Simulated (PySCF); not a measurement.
Mo(C5H4Me)2F2, C12H14F2Mo (singlet state).
Structure used (PBE0-D3(BJ)/def2-SVP), in Å, numbered top down from 1:
```
atom  x, y, z in Å
Mo1   -0.1253   -0.4015   -0.0517
C2     0.4056   -0.0800    2.2859
C3     1.7597    0.3062    2.7575
C4    -0.6141    0.8080    1.8353
C5    -1.7315    0.0037    1.4308
C6    -1.3746   -1.3813    1.5424
C7    -0.0523   -1.3977    2.0697
H8     2.1772   -0.4574    3.4277
H9     1.7344    1.2711    3.2824
H10    2.4143    0.4015    1.8744
H11   -0.5832    1.8936    1.9052
H12   -2.7208    0.3832    1.1995
H13   -2.0123   -2.2455    1.3718
H14    0.5596   -2.2897    2.1889
C15    0.1851    0.5906   -2.2404
C16    1.4837    1.1540   -2.6893
C17   -0.2161   -0.7590   -2.3562
C18   -1.4890   -0.9519   -1.7440
C19   -1.8667    0.3303   -1.2256
C20   -0.8111    1.2683   -1.4836
H21    1.4004    2.2315   -2.8861
H22    1.8403    0.6484   -3.5970
H23    2.2193    0.9963   -1.8823
H24    0.4062   -1.5524   -2.7655
H25   -2.0885   -1.8586   -1.7721
H26   -2.8412    0.5824   -0.8216
H27   -0.8111    2.3302   -1.2454
F28    1.7536    0.2040   -0.0543
F29    0.8788   -2.0705   -0.3258
```

Level of theory: PBE0-D3(BJ)/def2-SVP geometry optimisation, gas phase, def2 core potentials past Kr in PySCF.

(1) Which atoms are bound to Mo1, and at what distances?

(2) List the angles at Mo1, the widest 15.

(3) Describe the arrangement about Mo1 in numbers.

(4) What are the other bond lengths?

(5) Give some angles away from the centre.

(6) What are the rotational constants (commonest isotopes, rigid rotor)?

Results:

(1) 12 atoms: F29 1.967 Å, F28 1.974 Å, C5 2.223 Å, C19 2.224 Å, C18 2.242 Å, C6 2.250 Å, C4 2.294 Å, C20 2.304 Å, C17 2.334 Å, C7 2.345 Å, C2 2.419 Å, C15 2.423 Å. The nearest atom not counted as bound is H12, at 2.99 Å (others tie with it).

(2) 
| angle | degrees | distance of the outer atoms (Å) |
| --- | --- | --- |
| C7–Mo1–C15 | 170.8 | 4.75 |
| C2–Mo1–C17 | 169.5 | 4.73 |
| C2–Mo1–C18 | 153.6 | 4.54 |
| C6–Mo1–C15 | 152.8 | 4.54 |
| C4–Mo1–C17 | 152.2 | 4.49 |
| C7–Mo1–C20 | 151.6 | 4.51 |
| C7–Mo1–C17 | 146.0 | 4.47 |
| C2–Mo1–C15 | 142.2 | 4.58 |
| C20–Mo1–F29 | 132.9 | 3.92 |
| C4–Mo1–F29 | 132.1 | 3.90 |
| C6–Mo1–F28 | 131.5 | 3.85 |
| C5–Mo1–C17 | 131.2 | 4.15 |
| C18–Mo1–F28 | 130.8 | 3.83 |
| C19–Mo1–F28 | 130.1 | 3.81 |
| C7–Mo1–C19 | 129.9 | 4.14 |

(3) Angles from 34.4° to 170.8°. Some of the bound atoms are bonded to each other. The Mo–C distances aren't all alike: 2.223 to 2.423 Å.

(4) C2–C3, C15–C16 1.485 Å; C2–C4, C15–C20 1.424 Å; C2–C7, C15–C17 1.412 Å; C4–C5, C19–C20 1.435 Å; C5–C6, C18–C19 1.434 Å; C6–C7, C17–C18 1.425 Å. (A selection.)

(5) Mo1–C2–C3 122.8°, Mo1–C2–C4 67.7°, Mo1–C2–C7 69.9°, C3–C2–C4 126.2°, C4–C2–C7 107.5°, Mo1–C4–C2 77.2°, Mo1–C4–C5 68.8°, C2–C4–C5 107.3°, Mo1–C5–C4 74.2°, Mo1–C5–C6 72.3°.

(6) A = 925.1, B = 566.5, C = 495.5 MHz: an asymmetric top.

Point group: near Cs, missed by 0.10 Å at most; the miss may be what the optimiser left on a soft mode. Charge 0, singlet. Not checked by PBE0-D3(BJ)/def2-SVP frequencies.

Time and hardware: the PBE0-D3(BJ)/def2-SVP geometry optimisation behind this (29 atoms in its input) took 17 min on 2 threads of Intel Xeon 6975P-C, with a peak memory of 2.8 GiB. The host was shared, so the time is rough.
